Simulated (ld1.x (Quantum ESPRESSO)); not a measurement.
strontium: TM pseudisation with PBE, non-relativistic reference atom.

Input for ld1.x (Quantum ESPRESSO) 7.5:

```
&input
   title='Sr', zed=38., rel=0, dft='PBE', iswitch=3,
   config='[Kr] 4d0 5s1.5 5p0',
   nld=3, rlderiv=3.75, eminld=-5.0, emaxld=5.0, deld=0.02
 /
 &inputp
   pseudotype=2, tm=.true., lloc=-2, rcloc=1.50,
   nlcc=.false.,
   file_pseudopw='Sr.UPF', file_wfcaegen='ae.wfc', file_wfcncgen='nc.wfc', file_beta='beta', file_chi='chi'
 /
3
4S  1  0   2.00   0.00  2.10  2.10  0.0
4P  2  1   6.00   0.00  1.95  1.95  0.0
4D  3  2   0.00   0.00  3.45  3.45  0.0
 &test
   configts(1)='4s2 4p6 4d0 5s1.5 5p0'
 /
```

Command:

```bash
ld1.x < Sr.in > Sr.out
```

The program printed (shortened: banner, matrices, multipoles, cross overlaps and the repeated all-electron block are left out):

```
Program LD1 v.7.5
     --------------------------- All-electron run ----------------------------

     Sr

     atomic number is 38.00
     dft =PBE   lsd =0 sic =0 latt =0  beta=0.20 tr2=1.0E-14
     Exchange-correlation= PBE
                           (   1   4   3   4   0   0   0)
     mesh =1221 r(mesh) = 100.72700 a.u. xmin = -7.00 dx = 0.01250
     1 Ry =  13.60569312 eV

     n l     nl                  e(Ry)          e(Ha)          e(eV)
     1 0     1S 1( 2.00)     -1147.6846      -573.8423    -15615.0451
     2 0     2S 1( 2.00)      -153.3973       -76.6986     -2087.0763
     2 1     2P 1( 6.00)      -139.7741       -69.8871     -1901.7237
     3 0     3S 1( 2.00)       -23.8377       -11.9188      -324.3279
     3 1     3P 1( 6.00)       -18.8521        -9.4261      -256.4965
     4 0     4S 1( 2.00)        -3.1281        -1.5640       -42.5597
     4 1     4P 1( 6.00)        -1.9028        -0.9514       -25.8892
     3 2     3D 1(10.00)        -9.8311        -4.9155      -133.7587
     4 2     4D 1( 0.00)        -0.3067        -0.1534        -4.1730
     5 0     5S 1( 1.50)        -0.4246        -0.2123        -5.7776
     5 1     5P 1( 0.00)        -0.2439        -0.1220        -3.3187

     final scf error:  9.3E-15 reached in  21 iterations

     Etot =   -6265.732524 Ry,   -3132.866262 Ha,  -85249.633914 eV

     Ekin =    6262.431985 Ry,    3131.215992 Ha,   85204.727790 eV
     Encl =  -14931.724930 Ry,   -7465.862465 Ha, -203156.467190 eV
     Eh   =    2610.033806 Ry,    1305.016903 Ha,   35511.319002 eV
     Exc  =    -206.473385 Ry,    -103.236693 Ha,   -2809.213516 eV

     normalization and overlap integrals

     s(1S/1S) =  1.000000  <r> =   0.0402  <r2> =    0.0022  r(max) =   0.0266
     s(2S/2S) =  1.000000  <r> =   0.1770  <r2> =    0.0369  r(max) =   0.1496
     s(2P/2P) =  1.000000  <r> =   0.1523  <r2> =    0.0283  r(max) =   0.1179
     s(3S/3S) =  1.000000  <r> =   0.5034  <r2> =    0.2907  r(max) =   0.4437
     s(3P/3P) =  1.000000  <r> =   0.5033  <r2> =    0.2955  r(max) =   0.4328
     s(4S/4S) =  1.000000  <r> =   1.3834  <r2> =    2.1743  r(max) =   1.2213
     s(4P/4P) =  1.000000  <r> =   1.5717  <r2> =    2.8450  r(max) =   1.3330
     s(3D/3D) =  1.000000  <r> =   0.4968  <r2> =    0.3005  r(max) =   0.3772
     s(4D/4D) =  1.000000  <r> =   2.9646  <r2> =   10.9947  r(max) =   1.9886
     s(5S/5S) =  1.000000  <r> =   4.1593  <r2> =   19.5666  r(max) =   3.6234
     s(5P/5P) =  1.000000  <r> =   5.2794  <r2> =   31.6203  r(max) =   4.5377

     ------------------------ End of All-electron run ------------------------

     --------------------- Generating NC pseudopotential ---------------------

      Generating local potential from pseudized AE potential:
      Matching radius rcloc =   1.5000
      Enforcing V''(0)=0 (lloc=-2)

      Local pseudo, rcloc= 1.510 Estimated cut-off energy=    13.49 Ry

      Wfc   4S  rcut= 2.091  Using Troullier-Martins method

      Wfc   4P  rcut= 1.939  Using Troullier-Martins method

      Wfc   4D  rcut= 3.447  Using Troullier-Martins method

     ------------------- End of pseudopotential generation -------------------

     Computing logarithmic derivative in   3.73850
     Computing logarithmic derivative in   3.73850
     Computing the partial wave expansion
     R is outside the sphere for l=    0 j= 0.00
     R is outside the sphere for l=    1 j= 0.00
     R is outside the sphere for l=    2 j= 0.00

     ---------------------- Testing the pseudopotential ----------------------

     Sr

     atomic number is 38.00   valence charge is 10.00
     dft =PBE   lsd =0 sic =0 latt =0  beta=0.20 tr2=1.0E-14
     mesh =1221 r(mesh) = 100.72700 xmin = -7.00 dx = 0.01250

     n l     nl             e AE (Ry)        e PS (Ry)    De AE-PS (Ry)
     1 0     4S   1( 2.00)       -3.12808       -3.12808        0.00000
     2 1     4P   1( 6.00)       -1.90282       -1.90282        0.00000
     3 2     4D   1( 0.00)       -0.30671       -0.30671       -0.00000
     2 0     5S   1( 1.50)       -0.42464       -0.44090        0.01626  !
     3 1     5P   1( 0.00)       -0.24392       -0.24487        0.00095

     eps = 1.2E-15  iter = 14

     Etot =   -6265.732524 Ry,   -3132.866262 Ha,  -85249.633914 eV
     Etotps =   -61.270936 Ry,     -30.635468 Ha,    -833.633551 eV

     Ekin =      16.760824 Ry,       8.380412 Ha,     228.042625 eV
     Encl =    -121.365697 Ry,     -60.682848 Ha,   -1651.264428 eV
     Ehrt =      45.354600 Ry,      22.677300 Ha,     617.080763 eV
     Ecxc =      -8.154789 Ry,      -4.077395 Ha,    -110.951558 eV
     Epseu=       6.134127 Ry,       3.067063 Ha,      83.459047 eV

     ---------------------- End of pseudopotential test ----------------------
```

Generation and configuration tests took about 2 s on one core of a shared server CPU.

Transferability test of the new file with ld1.x, input:

```
&input
   title='Sr', zed=38., rel=0, dft='PBE', iswitch=2,
   config='[Kr] 4d0 5s1.5 5p0'
 /
 &test
   file_pseudo='Sr.UPF', nconf=8,
   configts(1)='4s2 4p6 4d0 5s1.5 5p0',
   configts(2)='4s2 4p6 4d0 5s2 5p0',
   configts(3)='4s2 4p6 4d0 5s1 5p0',
   configts(4)='4s2 4p6 4d0 5s0 5p0',
   configts(5)='4s2 4p6 4d1 5s0 5p0',
   configts(6)='4s2 4p5 4d0 5s2 5p0',
   configts(7)='4s1 4p6 4d0 5s2 5p0',
   configts(8)='4s2 4p6 4d1 5s1 5p0'
 /
```

```bash
ld1.x < Sr.test.in > Sr.test.out
```

Pseudopotential blocks of its output, shortened (energy terms left out):

```
     ---------------------- Testing the pseudopotential ----------------------

     n l     nl             e AE (Ry)        e PS (Ry)    De AE-PS (Ry)
     1 0     4S   1( 2.00)       -3.12808       -3.12808       -0.00000
     2 1     4P   1( 6.00)       -1.90282       -1.90282       -0.00000
     3 2     4D   1( 0.00)       -0.30671       -0.30671       -0.00000
     2 0     5S   1( 1.50)       -0.42464       -0.44090        0.01626  !
     3 1     5P   1( 0.00)       -0.24392       -0.24487        0.00095

     eps = 1.2E-15  iter = 14

     Etot =   -6265.732525 Ry,   -3132.866263 Ha,  -85249.633928 eV
     Etotps =   -61.270936 Ry,     -30.635468 Ha,    -833.633551 eV

     ---------------------- End of pseudopotential test ----------------------

          ---------------------- Testing the pseudopotential ----------------------

     n l     nl             e AE (Ry)        e PS (Ry)    De AE-PS (Ry)
     1 0     4S   1( 2.00)       -2.91037       -2.90421       -0.00616  !
     2 1     4P   1( 6.00)       -1.68609       -1.68034       -0.00575  !
     3 2     4D   1( 0.00)       -0.11410       -0.11091       -0.00320
     2 0     5S   1( 2.00)       -0.25567       -0.26701        0.01134  !
     3 1     5P   1( 0.00)       -0.09839       -0.09786       -0.00053

     eps = 7.6E-15  iter = 15

     Etot =   -6265.902079 Ry,   -3132.951040 Ha,  -85251.940831 eV
     Etotps =   -61.447349 Ry,     -30.723675 Ha,    -836.033775 eV
     dEtot_ae =      -0.169554 Ry
     dEtot_ps =      -0.176413 Ry,   Delta E=       0.006859 Ry

     ---------------------- End of pseudopotential test ----------------------

          ---------------------- Testing the pseudopotential ----------------------

     n l     nl             e AE (Ry)        e PS (Ry)    De AE-PS (Ry)
     1 0     4S   1( 2.00)       -3.36903       -3.37696        0.00793  !
     2 1     4P   1( 6.00)       -2.14217       -2.14940        0.00723  !
     3 2     4D   1( 0.00)       -0.51981       -0.52408        0.00427
     2 0     5S   1( 1.00)       -0.60450       -0.62721        0.02270  !
     3 1     5P   1( 0.00)       -0.40088       -0.40425        0.00337

     eps = 9.7E-15  iter = 13

     Etot =   -6265.475642 Ry,   -3132.737821 Ha,  -85246.138852 eV
     Etotps =   -61.004397 Ry,     -30.502199 Ha,    -830.007105 eV
     dEtot_ae =       0.256883 Ry
     dEtot_ps =       0.266539 Ry,   Delta E=      -0.009655 Ry

     ---------------------- End of pseudopotential test ----------------------

          ---------------------- Testing the pseudopotential ----------------------

     n l     nl             e AE (Ry)        e PS (Ry)    De AE-PS (Ry)
     1 0     4S   1( 2.00)       -3.91195       -3.94405        0.03210  !
     2 1     4P   1( 6.00)       -2.67919       -2.70827        0.02907  !
     3 2     4D   1( 0.00)       -0.99654       -1.01436        0.01782  !
     2 0     5S   1( 0.00)       -0.98245       -1.02713        0.04469  !
     3 1     5P   1( 0.00)       -0.71986       -0.73368        0.01382  !

     eps = 3.5E-15  iter =  7

     Etot =   -6264.679176 Ry,   -3132.339588 Ha,  -85235.302384 eV
     Etotps =   -60.175914 Ry,     -30.087957 Ha,    -818.735014 eV
     dEtot_ae =       1.053349 Ry
     dEtot_ps =       1.095022 Ry,   Delta E=      -0.041673 Ry

     ---------------------- End of pseudopotential test ----------------------

          ---------------------- Testing the pseudopotential ----------------------

     n l     nl             e AE (Ry)        e PS (Ry)    De AE-PS (Ry)
     1 0     4S   1( 2.00)       -3.20229       -3.23472        0.03243  !
     2 1     4P   1( 6.00)       -1.98586       -2.01321        0.02735  !
     3 2     4D   1( 1.00)       -0.41723       -0.43193        0.01470  !
     2 0     5S   1( 0.00)       -0.53747       -0.56381        0.02633  !
     3 1     5P   1( 0.00)       -0.34955       -0.35780        0.00825  !

     eps = 1.4E-15  iter = 12

     Etot =   -6265.372297 Ry,   -3132.686149 Ha,  -85244.732780 eV
     Etotps =   -60.886439 Ry,     -30.443220 Ha,    -828.402211 eV
     dEtot_ae =       0.360228 Ry
     dEtot_ps =       0.384496 Ry,   Delta E=      -0.024269 Ry

     ---------------------- End of pseudopotential test ----------------------

          ---------------------- Testing the pseudopotential ----------------------

     n l     nl             e AE (Ry)        e PS (Ry)    De AE-PS (Ry)
     1 0     4S   1( 2.00)       -3.77233       -3.74320       -0.02914  !
     2 1     4P   1( 5.00)       -2.50987       -2.48223       -0.02765  !
     3 2     4D   1( 0.00)       -0.75172       -0.72718       -0.02454  !
     2 0     5S   1( 2.00)       -0.72537       -0.74939        0.02401  !
     3 1     5P   1( 0.00)       -0.48480       -0.48042       -0.00438

     eps = 1.8E-15  iter = 14

     Etot =   -6263.813986 Ry,   -3131.906993 Ha,  -85223.530869 eV
     Etotps =   -59.374939 Ry,     -29.687469 Ha,    -807.837196 eV
     dEtot_ae =       1.918539 Ry
     dEtot_ps =       1.895997 Ry,   Delta E=       0.022542 Ry

     ---------------------- End of pseudopotential test ----------------------

          ---------------------- Testing the pseudopotential ----------------------

     n l     nl             e AE (Ry)        e PS (Ry)    De AE-PS (Ry)
     1 0     4S   1( 1.00)       -3.81651       -3.79158       -0.02493  !
     2 1     4P   1( 6.00)       -2.54799       -2.51969       -0.02830  !
     3 2     4D   1( 0.00)       -0.77091       -0.73964       -0.03128  !
     2 0     5S   1( 2.00)       -0.72889       -0.75502        0.02612  !
     3 1     5P   1( 0.00)       -0.48624       -0.48103       -0.00521  !

     eps = 6.5E-15  iter = 18

     Etot =   -6262.548473 Ry,   -3131.274237 Ha,  -85206.312697 eV
     Etotps =   -58.108409 Ry,     -29.054205 Ha,    -790.605184 eV
     dEtot_ae =       3.184052 Ry
     dEtot_ps =       3.162527 Ry,   Delta E=       0.021525 Ry

     ---------------------- End of pseudopotential test ----------------------

          ---------------------- Testing the pseudopotential ----------------------

     n l     nl             e AE (Ry)        e PS (Ry)    De AE-PS (Ry)
     1 0     4S   1( 2.00)       -2.81785       -2.82994        0.01210  !
     2 1     4P   1( 6.00)       -1.60058       -1.60965        0.00908  !
     3 2     4D   1( 1.00)       -0.07282       -0.07568        0.00287
     2 0     5S   1( 1.00)       -0.23074       -0.24406        0.01332  !
     3 1     5P   1( 0.00)       -0.08775       -0.08933        0.00158

     eps = 2.2E-15  iter = 15

     Etot =   -6265.750869 Ry,   -3132.875434 Ha,  -85249.883506 eV
     Etotps =   -61.284077 Ry,     -30.642038 Ha,    -833.812340 eV
     dEtot_ae =      -0.018344 Ry
     dEtot_ps =      -0.013141 Ry,   Delta E=      -0.005203 Ry

     ---------------------- End of pseudopotential test ----------------------
```
